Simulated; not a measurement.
Vertical ionisation energy (eV) of eight silicon and germanium compounds: PBE beside CAM-B3LYP, computed with an electronic-structure code for isolated molecules in the bases named; differences from unrounded values. The eight are the first of their class met in an unordered collection, after screening for sound electronic states; none was chosen by its value. Functionals give these values as differences of separate SCF runs (ΔSCF), EOM-CCSD as a root; each molecule has one DFT geometry for both levels.

| molecule | basis | CAM-B3LYP |
|---|---|---|
| CH11NOSi3, SMILES [Si@H](C)([SiH3])O[SiH2]N | def2-SVPD | 9.62 |
| CH₈FN₃Si, SMILES N[Si](N)(N)CF | def2-SVPD | 9.51 |
| C₂H₁₀ClNSi₂, SMILES CN[Si@@H](Cl)C[SiH3] | def2-SVPD | 9.33 |
| CH₆OSSi, SMILES O[SiH2]SC | def2-SVPD | 9.29 |
| 2-chlorosilylpropan-2-ol (C3H9ClOSi), SMILES CC(C)(O)[SiH2]Cl | def2-SVPD | 9.70 |
| silylmethoxysilane (CH8OSi2), SMILES [SiH3]CO[SiH3] | def2-TZVPD | 9.83 |
| CH₈FNSi₂, SMILES NC[SiH2][SiH2]F | def2-TZVPD | 8.91 |
| C₂H₉NSi₃, SMILES N#C[C@H]([SiH3])[SiH2][SiH3] | def2-SVPD | 10.25 |

Estimate the PBE values and say how PBE differs from CAM-B3LYP over the set. (The exact figures need the calculation; the answer reports its results.)


| molecule | PBE | difference |
|---|---|---|
| CH11NOSi3, SMILES [Si@H](C)([SiH3])O[SiH2]N | 8.85 | -0.77 |
| CH₈FN₃Si, SMILES N[Si](N)(N)CF | 8.62 | -0.89 |
| C₂H₁₀ClNSi₂, SMILES CN[Si@@H](Cl)C[SiH3] | 8.88 | -0.45 |
| CH₆OSSi, SMILES O[SiH2]SC | 9.03 | -0.27 |
| 2-chlorosilylpropan-2-ol (C3H9ClOSi), SMILES CC(C)(O)[SiH2]Cl | 9.15 | -0.55 |
| silylmethoxysilane (CH8OSi2), SMILES [SiH3]CO[SiH3] | 9.33 | -0.50 |
| CH₈FNSi₂, SMILES NC[SiH2][SiH2]F | 8.47 | -0.44 |
| C₂H₉NSi₃, SMILES N#C[C@H]([SiH3])[SiH2][SiH3] | 9.68 | -0.57 |
PBE lies below CAM-B3LYP in 8 and above it in 0 of the eight; the mean signed difference is -0.55 and the largest -0.89 eV.
